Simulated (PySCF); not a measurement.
The PySCF input:
```python
from pyscf import gto, scf, dft

mol = gto.Mole()
mol.atom = '''
    N    -1.079731    0.243807    0.157699
    C     0.406750    0.243899   -0.264919
    O     1.094770   -0.627805    0.073073
    H    -1.302253    1.084187    0.712797
    H    -1.695311    0.237833   -0.669897
    H    -1.269485   -0.598636    0.727304
    H     0.626506    1.129011   -0.869170
'''
mol.basis = '6-31g'
mol.charge = 1
mol.spin = 0
mol.verbose = 4
mol.build()

mf = dft.RKS(mol)
mf.xc = 'camb3lyp'
mf.kernel()
```

### Question
What does this run give for the HOMO energy, HOMO-LUMO gap, total energy, Mulliken (on the basis functions themselves) charges in atom order?

### Answer

| Quantity | Result |
|---|---|
| HOMO energy | -16.54 eV |
| HOMO-LUMO gap | 10.58 eV |
| total energy | -170.0567 Eh |
| Mulliken (on the basis functions themselves) charges in atom order | N1 -0.78, C2 0.35, O3 -0.17, H4 0.45, H5 0.45, H6 0.45, H7 0.27 |
